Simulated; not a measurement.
Results of a calculation; reference values are marked as such.
Species: Tl2+. Configuration: [Kr] 4d10 4f14 5s2 5p5 5d10 6s1 5f1 (not the ground configuration). Level of theory: scalar-relativistic Kohn-Sham, r2SCAN, spin-polarised, spherical densities, finite nucleus; open shells are filled with parallel spins first (spin-orbit coupling, left out, can overturn this in heavy ions); meta-GGA in the generalised Kohn-Sham scheme; Fermi nuclear charge, rms radius 5.4759 fm (a radial shooting solver on a logarithmic mesh with Libxc functionals).

Normalised radial functions P(r) = r R(r), r in bohr:

```
   r/bohr * 5p up, o 5p down, + 5f up (the largest magnitude, 1.18, reaches the edge; | marks zero, & curves that meet)
  0.00193                             &
  0.00268                             &
  0.00369                             +&
 0.005123                             +&
 0.007055                             +&
 0.009793                             + &
  0.01349                             +   &
  0.01872                             +    &
  0.02599                             +      &
  0.03579                             +      &
  0.04968                             +    &
  0.06842                             +&
  0.09498                       &     +
   0.1308                   &         |+
   0.1816                         &   |+
   0.2521                             |+       &
   0.3471                             |+            o*
   0.4819                             |+&
   0.6636          &                  +
   0.9212  &                        + |
    1.269          &               +  |
    1.761                     &  +    |
    2.445                      +    & |
    3.367                    +        &
    4.674                   +         &
    6.436                     +       &
    8.934                         +   &
     12.3                            +&
    17.08                             &
```

5p up: eigenvalue -107.64 eV, 3 radial nodes at r = 0.0704, 0.203, 0.495 bohr, <r> = 0.999 bohr, 90 % of the charge inside 1.44 bohr. 5p down: eigenvalue -106.11 eV, 3 radial nodes at r = 0.0704, 0.203, 0.494 bohr, <r> = 1.000 bohr, 90 % of the charge inside 1.44 bohr. 5f up: eigenvalue -6.405 eV, 1 radial node at r = 0.624 bohr, <r> = 5.05 bohr, 90 % of the charge inside 7.70 bohr.

The run behind this took 0.31 s on one thread (processor not recorded).
